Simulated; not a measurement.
Relaxation of Cu(NCMe)(SMe) (C3H6CuNS) with RKS r2SCAN-D4/def2-SVP.

```sh
$ dft run in.yaml --threads 4 --pin off --events-out ev --progress --plain --max-ram 4787MiB
```

```yaml
crystal:
  periodic: [false, false, false]
  atoms:
    - {symbol: C, position_ang: [0.235420, -0.567810, 2.071460]}
    - {symbol: C, position_ang: [0.282790, -0.627600, 3.494520]}
    - {symbol: C, position_ang: [-0.420340, 0.972820, -3.487610]}
    - {symbol: Cu, position_ang: [0.210180, -0.539480, -0.815950]}
    - {symbol: N, position_ang: [0.187170, -0.505850, 0.919220]}
    - {symbol: S, position_ang: [0.272730, -0.635040, -2.958520]}
    - {symbol: H, position_ang: [0.810390, -1.531120, 3.801700]}
    - {symbol: H, position_ang: [-0.729550, -0.648370, 3.899720]}
    - {symbol: H, position_ang: [0.808780, 0.244300, 3.884730]}
    - {symbol: H, position_ang: [-1.441250, 1.071630, -3.127720]}
    - {symbol: H, position_ang: [-0.410760, 0.982290, -4.574180]}
    - {symbol: H, position_ang: [0.194440, 1.784240, -3.107380]}
basis:
  gaussian: {orbitals: def2-SVP}
hamiltonian: {xc: r2scan, dispersion: d4}
scf: {lower_state_search: "off"}
output: {orbitals: {seedname: orbitals}}
relax: {f_tol: 0.02, max_steps: 100}
```

Run time 20 s (4 threads of Arm Neoverse V1 on a shared host).

Positions (Å) and forces (eV/Å) at steps 1, 2, 3, 4, 7, 8 of 8:

```xyz
12
step=1 energy=-60158.9487 eV
C     0.235   -0.568    2.071   -0.025    0.041    0.754
C     0.283   -0.628    3.495    0.010   -0.022    0.228
C    -0.420    0.973   -3.488    0.197   -0.487    0.382
Cu    0.210   -0.539   -0.816   -0.052    0.095   -1.611
N     0.187   -0.506    0.919    0.022   -0.042   -0.205
S     0.273   -0.635   -2.959    0.164   -0.371    0.181
H     0.810   -1.531    3.802    0.165   -0.280    0.202
H    -0.730   -0.648    3.900   -0.313   -0.014    0.226
H     0.809    0.244    3.885    0.172    0.268    0.221
H    -1.441    1.072   -3.128   -0.432    0.225    0.028
H    -0.411    0.982   -4.574   -0.044    0.112   -0.446
H     0.194    1.784   -3.107    0.136    0.475    0.039
12
step=2 energy=-60159.0264 eV
C     0.237   -0.571    2.072   -0.067    0.093   -0.398
C     0.283   -0.627    3.509    0.008   -0.016    0.099
C    -0.417    0.964   -3.483    0.080   -0.192    0.064
Cu    0.209   -0.539   -0.855   -0.016    0.016   -0.942
N     0.191   -0.512    0.906    0.073   -0.096    1.018
S     0.284   -0.661   -2.987    0.017   -0.040    0.099
H     0.812   -1.533    3.832    0.046   -0.077    0.048
H    -0.734   -0.648    3.924   -0.089   -0.004    0.053
H     0.810    0.249    3.909    0.049    0.076    0.052
H    -1.449    1.085   -3.134   -0.134    0.052    0.023
H    -0.417    0.995   -4.579   -0.022    0.053   -0.143
H     0.191    1.799   -3.114    0.055    0.135    0.027
12
step=3 energy=-60159.0520 eV
C     0.241   -0.577    2.087   -0.050    0.068   -0.102
C     0.283   -0.630    3.531    0.009   -0.012    0.038
C    -0.417    0.964   -3.503    0.000    0.000    0.009
Cu    0.211   -0.544   -0.880   -0.015    0.024   -0.231
N     0.198   -0.523    0.922    0.062   -0.087    0.316
S     0.284   -0.662   -3.006   -0.020    0.042    0.004
H     0.814   -1.537    3.862   -0.007    0.011   -0.014
H    -0.737   -0.650    3.948    0.011    0.002   -0.016
H     0.812    0.249    3.933   -0.007   -0.009   -0.015
H    -1.454    1.095   -3.154    0.014   -0.007   -0.002
H    -0.424    1.008   -4.603    0.008   -0.018    0.015
H     0.189    1.808   -3.136   -0.004   -0.015   -0.003
12
step=4 energy=-60159.0543 eV
C     0.243   -0.580    2.093   -0.040    0.055   -0.007
C     0.283   -0.631    3.538    0.007   -0.009    0.007
C    -0.418    0.967   -3.507    0.003   -0.007   -0.008
Cu    0.212   -0.543   -0.888   -0.009    0.012   -0.005
N     0.203   -0.529    0.929    0.049   -0.067    0.010
S     0.282   -0.659   -3.012   -0.009    0.016    0.009
H     0.813   -1.538    3.868   -0.001    0.001   -0.003
H    -0.737   -0.649    3.951    0.001    0.001   -0.003
H     0.811    0.249    3.937   -0.001    0.000   -0.003
H    -1.455    1.097   -3.158    0.004   -0.001   -0.001
H    -0.425    1.006   -4.608   -0.002    0.004    0.004
H     0.188    1.810   -3.142   -0.002   -0.004   -0.001
12
step=7 energy=-60159.0562 eV
C     0.258   -0.599    2.080    0.016   -0.024   -0.003
C     0.272   -0.614    3.526   -0.006    0.008   -0.001
C    -0.425    0.974   -3.486   -0.002   -0.001   -0.006
Cu    0.248   -0.592   -0.904   -0.003    0.004    0.001
N     0.253   -0.596    0.914   -0.005    0.009    0.007
S     0.274   -0.662   -3.029    0.002   -0.003   -0.003
H     0.795   -1.513    3.888   -0.004    0.007   -0.007
H    -0.756   -0.621    3.920   -0.001   -0.001    0.001
H     0.792    0.276    3.913    0.002    0.000    0.001
H    -1.454    1.105   -3.119   -0.001    0.000    0.002
H    -0.449    1.033   -4.586    0.001   -0.001    0.006
H     0.192    1.808   -3.117    0.002    0.001    0.003
12
step=8 energy=-60159.0563 eV
C     0.262   -0.604    2.075    0.001    0.001    0.002
C     0.269   -0.609    3.521    0.003   -0.006   -0.005
C    -0.425    0.975   -3.478   -0.002   -0.004   -0.018
Cu    0.253   -0.600   -0.908    0.002   -0.002   -0.007
N     0.259   -0.604    0.909   -0.003    0.003    0.008
S     0.275   -0.665   -3.034   -0.001    0.004    0.009
H     0.791   -1.507    3.889   -0.001    0.002    0.006
H    -0.760   -0.615    3.912    0.002    0.001   -0.003
H     0.789    0.282    3.905   -0.002   -0.001   -0.003
H    -1.453    1.104   -3.105    0.000   -0.001    0.003
H    -0.454    1.038   -4.577   -0.002    0.004    0.002
H     0.194    1.807   -3.108    0.003   -0.001    0.005
```

The relaxation made no stability test and no search for a lower SCF solution. No other spin state of charge 0 was run.
